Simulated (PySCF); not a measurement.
Compound: C₆HF₅.
Bonds: F1–C2, C2–C3 (double), C3–C4 (double), C4–C5 (double), C5–C6 (double), C6–F7, C6–C8, C8–F9, C8–F10, C8–F11. Hydrogens: H12 on C2.

Theory: PySCF 2.14.0, PBE0-D3(BJ)/def2-SVP geometry optimisation, gas phase.

Task: What internal coordinates does the optimisation give?

Result: 
```json
{"bond": "F1–C2", "length (bohr)": "2.498", "order": "single"}
{"bond": "C2=C3", "length (bohr)": "2.489", "order": "double"}
{"bond": "C3=C4", "length (bohr)": "2.417", "order": "double"}
{"bond": "C4=C5", "length (bohr)": "2.419", "order": "double"}
{"bond": "C5=C6", "length (bohr)": "2.483", "order": "double"}
{"bond": "C6–F7", "length (bohr)": "2.507", "order": "single"}
{"bond": "C6–C8", "length (bohr)": "2.853", "order": "single"}
{"bond": "C8–F9, C8–F10, C8–F11", "length (bohr)": "2.512", "order": "single"}
{"bond": "C2–H12", "length (bohr)": "2.071", "order": "single"}
```

Bonds in one row agree within 0.02 bohr and their mean is given. Orders are formal, as drawn. A selection of angles:
```json
{"angle": "F1–C2–C3", "degrees": "123.1"}
{"angle": "C2–C3–C4", "degrees": "177.5"}
{"angle": "C3–C4–C5", "degrees": "179.8"}
{"angle": "C4–C5–C6", "degrees": "177.8"}
{"angle": "C5–C6–F7", "degrees": "123.7"}
{"angle": "C5–C6–C8", "degrees": "124.6"}
{"angle": "F7–C6–C8", "degrees": "111.6"}
{"angle": "C6–C8–F9", "degrees": "110.5"}
{"angle": "C6–C8–F11", "degrees": "111.0"}
{"angle": "F9–C8–F10", "degrees": "107.6"}
{"angle": "F9–C8–F11", "degrees": "108.7"}
```

Torsions: C5–C6–C8–F9 121° (anticlinal). The mirror-image conformer, all signs reversed, is as good.

The 5 C–C bonds span 1.279 Å (C3=C4, drawn double) to 1.510 Å (C6–C8, drawn single), a spread of 0.231 Å.

Point group: C1 (no symmetry element, even within 0.4 Å). Not checked by PBE0-D3(BJ)/def2-SVP frequencies.

The PBE0-D3(BJ)/def2-SVP geometry optimisation behind this (12 atoms in its input) took 97 s on one thread of Intel Xeon Platinum 8488C, with a peak memory of 0.76 GiB. The host was shared with other jobs, which can slow a run.
